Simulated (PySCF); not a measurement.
PySCF was given this input for methylene, CH2, which it runs as a closed-shell singlet, an excited state (the ground state is a triplet):
```python
from pyscf import gto, scf, cc

mol = gto.Mole()
mol.atom = '''
    C     0.00106484    0.16389984    0.01623868
    H    -0.88481843   -0.48695954   -0.03874538
    H     0.87842936   -0.49643949   -0.05868670
'''
mol.basis = 'aug-cc-pvdz'
mol.verbose = 4
mol.build()

mf = scf.RHF(mol)
mf.kernel()

mycc = cc.CCSD(mf)
mycc.diis_space = 10
mycc.kernel()
print('E(CCSD) = %.10f' % mycc.e_tot)
```

**Question.** What does this run give for the number of basis functions, SCF-reference dipole moment, SCF-reference Mulliken (on the basis functions themselves) charges in atom order, MP2 correlation energy, coupled-cluster correlation energy (without the perturbative part)?

**Answer.** 
```yaml
number_of_basis_functions: 41
SCF-reference dipole moment: 1.89 D
SCF-reference Mulliken (on the basis functions themselves) charges in atom order: C1 0.06, H2 -0.03, H3 -0.03
MP2 correlation energy: -0.1172 Eh
coupled-cluster correlation energy (without the perturbative part): -0.1447 Eh
```
